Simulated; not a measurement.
Rg0.5+, configuration [Rn] 5f14 7s(up 0.5, down 0.5) 6d(up 4.75, down 4.75) (fractional occupations, a model configuration).

Method: scalar-relativistic Kohn-Sham, SCAN, spin-polarised, spherical densities, finite nucleus; meta-GGA in the generalised Kohn-Sham scheme; Fermi nuclear charge, rms radius 6.05 fm (estimated from 0.836 A^(1/3) + 0.57 fm); computed with a radial shooting solver on a logarithmic mesh with Libxc functionals.

Energy parts (eV):
| part | energy |
|---|---|
| total | -1245951.43 |
| kinetic | 1635970.96 |
| electron-nucleus | -3308638.38 |
| Hartree | 444994.32 |
| exchange-correlation | -18278.33 |

Orbitals (lengths in bohr, moments of r in powers of bohr; <r^-3> diverges for s and p1/2; r(90%) holds 90 % of the orbital's charge):
orbital  occ.  eigenvalue (eV)      <r^2>      <r^4>  r(90%)  <r^-3>
1s          2        -187664.8  0.0001452  6.598e-08  0.0190       -
2s          2        -38075.61   0.002112  8.070e-06  0.0663       -
2p          6        -28792.58   0.002180  9.645e-06  0.0692  111300
3s          2        -10194.69    0.01373  0.0002868   0.161       -
3p          6        -7709.477    0.01638  0.0004211   0.178   29190
3d         10        -6166.077    0.01401  0.0003402   0.169    2590
4s          2        -2903.400    0.06140   0.005366   0.333       -
4p          6        -2097.957    0.07728   0.008626   0.376    8443
4d         10        -1507.965    0.08351    0.01054   0.397   706.5
4f         14        -957.2463    0.07584   0.009685   0.390   165.3
5s          2        -744.6118     0.2388    0.07888   0.649       -
5p          6        -478.8456     0.3180     0.1419   0.753    2372
5d         10        -264.6528     0.4094     0.2454   0.866   175.9
6s          2        -130.2088      1.015      1.449    1.34       -
5f         14         -68.7226     0.6198     0.6526    1.10   29.40
6p          6         -61.2731      1.618      3.846    1.72   443.0
7s          1         -12.9540      6.868      72.17    3.59       -
6d        9.5         -11.3416      3.819      26.24    2.77   17.07

The highest occupied level is 6d at -11.342 eV. Summed over all electrons, <r^2> = 72.81 bohr^2, which gives a Langevin (diamagnetic) susceptibility term of -57.7 x 10^-6 cm^3/mol. The electron density at the nucleus is 3.695e+07 e/bohr^3 (large components only).

Run time: the run behind this took 0.45 s on one thread (processor not recorded).
